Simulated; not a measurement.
`C=N[SiH](O)[SiH3]` + NH₃ → `C=N[SiH](N)[SiH3]` + H₂O  (ligand exchange at the Si–O bond)

Isolated molecules relaxed with PBE0-D4/def2-TZVP; ΔE leaves out vibrations. CCSD(T)/CBS adds triple-zeta CCSD(T) − MP2 to the extrapolated MP2 energy (def2 sets, frozen cores). This one scheme is used for every species. Functionals use def2-TZVPP. B3LYP here is the variant with VWN-RPA as its local correlation; programs differ in this. Each species was taken in one conformer, which may not be the lowest.

```json
{"level": "r2SCAN-D4", "ΔE (kJ/mol)": "47.4", "difference from CCSD(T)/CBS": "5.1"}
{"level": "ωB97M-V", "ΔE (kJ/mol)": "44.9", "difference from CCSD(T)/CBS": "2.6"}
{"level": "B2PLYP", "ΔE (kJ/mol)": "47.8", "difference from CCSD(T)/CBS": "5.5"}
{"level": "r2SCAN", "ΔE (kJ/mol)": "48.0", "difference from CCSD(T)/CBS": "5.7"}
{"level": "B3LYP", "ΔE (kJ/mol)": "49.4", "difference from CCSD(T)/CBS": "7.1"}
{"level": "SCS-MP2/def2-TZVPP", "ΔE (kJ/mol)": "45.4", "difference from CCSD(T)/CBS": "3.1"}
{"level": "CCSD(T)/def2-TZVPP", "ΔE (kJ/mol)": "44.4", "difference from CCSD(T)/CBS": "2.1"}
{"level": "HF/def2-QZVPP", "ΔE (kJ/mol)": "51.5", "difference from CCSD(T)/CBS": "9.2"}
{"level": "MP2/CBS(def2)", "ΔE (kJ/mol)": "41.0", "difference from CCSD(T)/CBS": "-1.3"}
{"level": "CCSD/CBS(def2)", "ΔE (kJ/mol)": "43.1", "difference from CCSD(T)/CBS": "0.8"}
{"level": "CCSD(T)/CBS", "ΔE (kJ/mol)": "42.3", "difference from CCSD(T)/CBS": "0"}
```

Largest T1 diagnostic among the species: 0.013.

In def2-TZVPP, CCSD(T) changes the Hartree–Fock value by −7.3 kJ/mol (the triples alone add −0.8 kJ/mol) and MP2 changes it by −8.6 kJ/mol. The D4 term adds −3.0 kJ/mol with B3LYP and −1.7 kJ/mol with PBE0; it sums over pairs of atoms, weighted by their polarisabilities, and B3LYP, whose exchange is more repulsive, gets the larger term.

CCSD(T)/CBS has its own doubt, a few kJ/mol and more with outer-core shells, so smaller differences from it don't rank the levels.

Wall times of runs on species here (3 to 13 atoms): B97M-V/def2-TZVPP single point (3 runs), 0.55 to 7.5 s each; r2SCAN-D4/def2-TZVPP single point (4 runs), 0.45 to 6 s each; wB97M-V/def2-TZVPP single point (4 runs), 0.55 to 15 s each; PBE0-D4/def2-TZVP vibrational analysis (3 runs), 0.8 s to 2.4 min each; PBE0-D4/def2-TZVP relaxation (4 runs), 0.8 to 46 s each; CCSD(T)/def2-TZVPP single point (4 runs), 0.3 s to 4.3 min each. They ran on 2 to 4 threads of various AMD EPYC, Arm Neoverse and Intel Xeon processors (where recorded). Some hosts were shared, so the times are rough. The program was a development build.
